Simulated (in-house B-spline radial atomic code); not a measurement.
**BSE on G0W0@HF excitations of Lv V (Lv4+)**

Method: BSE on G0W0@HF. Computed with an all-electron radial atomic-structure program (B-spline basis): linear response of the closed shell [Rn] 5f14 6d10 7s2 with a statically screened interaction on G0W0 levels; scalar-relativistic (spin-free one-electron X2C), finite nucleus, no spin-orbit coupling, no double excitations, S, P, D and F terms only; shells from n = 5 respond. Only terms of natural parity with L up to 3 were computed.

The configuration is carried over from the isoelectronic series.

Spin-orbit coupling is strong here, so these LS terms don't match observed levels.

Command:
```bash
python run_td.py task.json out
```
Settings (radii: box in bohr, nucleus in fm):
```
Z                        116
electrons                112
configuration            [Rn] 5f14 6d10 7s2
hamiltonian              x2c
method                   bse
box_radius               19.1
rms_radius               6.12259
intervals                70
```

Time taken, with all properties: 3 s on 1 thread of Intel(R) Xeon(R) 6975P-C (Granite Rapids), with other jobs on the host.

The lowest states, in the order of their Tamm-Dancoff energies; the method's threshold (minus the highest G0W0 level) is 62.76 eV. Labels give the largest channel, * marks a mixed state, and oscillator strengths are full-response dipole values. Energies in eV:

```json
{"state": "7s → 7p 3P", "full response": "19.028", "Tamm-Dancoff": "19.105", "oscillator strength": "-"}
{"state": "7s → 7p 1P", "full response": "?", "Tamm-Dancoff": "?", "oscillator strength": "?"}
{"state": "6d → 7p 3P", "full response": "26.810", "Tamm-Dancoff": "26.847", "oscillator strength": "-"}
{"state": "6d → 7p 3F", "full response": "27.134", "Tamm-Dancoff": "27.176", "oscillator strength": "-"}
{"state": "6d → 7p 1F", "full response": "27.860", "Tamm-Dancoff": "27.869", "oscillator strength": "-"}
{"state": "6d → 7p 1P", "full response": "28.767", "Tamm-Dancoff": "28.961", "oscillator strength": "1.62"}
{"state": "7s → 8s 3S", "full response": "34.01", "Tamm-Dancoff": "34.02", "oscillator strength": "-"}
{"state": "7s → 8s 1S", "full response": "34.72", "Tamm-Dancoff": "34.76", "oscillator strength": "-"}
{"state": "7s → 7d 3D", "full response": "35.65", "Tamm-Dancoff": "35.65", "oscillator strength": "-"}
{"state": "7s → 7d 1D", "full response": "?", "Tamm-Dancoff": "?", "oscillator strength": "-"}
{"state": "7s → 6f 3F", "full response": "36.92", "Tamm-Dancoff": "36.94", "oscillator strength": "-"}
{"state": "7s → 6f 1F", "full response": "37.90", "Tamm-Dancoff": "37.92", "oscillator strength": "-"}
{"state": "7s → 8p 3P", "full response": "40.59", "Tamm-Dancoff": "40.59", "oscillator strength": "-"}
{"state": "7s → 8p 1P", "full response": "40.90", "Tamm-Dancoff": "40.91", "oscillator strength": "0.00379"}
{"state": "6d → 8s 3D", "full response": "42.51", "Tamm-Dancoff": "42.52", "oscillator strength": "-"}
{"state": "6d → 8s 1D", "full response": "42.76", "Tamm-Dancoff": "42.77", "oscillator strength": "-"}
```

Question: Where does 7s → 7d 1D lie?

Answer: At 36.09 eV in full response, 36.09 eV in Tamm-Dancoff.

Question: Where does 7s → 7p 1P lie?

Answer: At 21.707 eV in full response, 21.975 eV in Tamm-Dancoff, oscillator strength 1.48.

Question: How large is the singlet-triplet splitting of 7s → 7p (P terms) in Tamm-Dancoff?

Answer: 2.87 eV, from the unrounded values.

Question: What polarisabilities and dispersion coefficient does the method give?

Answer: Dipole 7.073 bohr³, quadrupole 14.88 bohr⁵, C6 53.43 hartree·bohr⁶ for two such species.
